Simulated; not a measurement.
InCl2(CN) (InCNCl2). The state is a singlet with charge 0. Geometry PBE0-D4/def2-SVP, basis def2-TZVP.

Cartesian coordinates in Å:
```
In -0.597 -0.014 -0.022
Cl -1.728 -2.028 -0.190
Cl -1.836 1.941 0.047
C 1.501 0.037 0.063
N 2.660 0.063 0.103
```

```csv
run,HOMO (eV),LUMO (eV)
A,-8.21,-3.70
B,-9.24,-3.19
C,-12.48,-0.68
D,-9.65,-2.82
E,-8.40,-4.04
F,-8.05,-3.67
```

In the def2 sets In takes a core potential; there is no spin–orbit coupling. LC-ωPBE has ω = 0.4 bohr⁻¹. HSE06 is defined as in plane-wave codes, on full-range PBE exchange.

The runs used BLYP, HSE06, LC-ωPBE, LDA (SPW92), PBE, PBE0. Estimate which is which.

A PBE (0 % exact exchange); B HSE06 (range-separated); C LC-ωPBE (range-separated); D PBE0 (25 % exact exchange); E LDA (SPW92) (0 % exact exchange); F BLYP (0 % exact exchange). Exact exchange lowers occupied and raises empty levels; among semilocal functionals meta-GGAs tend to open the gap a little, and such runs are hard to tell apart. The gap grows from 4.36 eV (LDA (SPW92)) to 11.79 eV (LC-ωPBE).

Time and hardware: 6 timed runs behind this (inputs of 5 atoms) needed 0.95 to 3.7 s of wall time each (median 2 s), on 4 threads of Arm Neoverse V2. The hosts were shared, and the program was a development build.
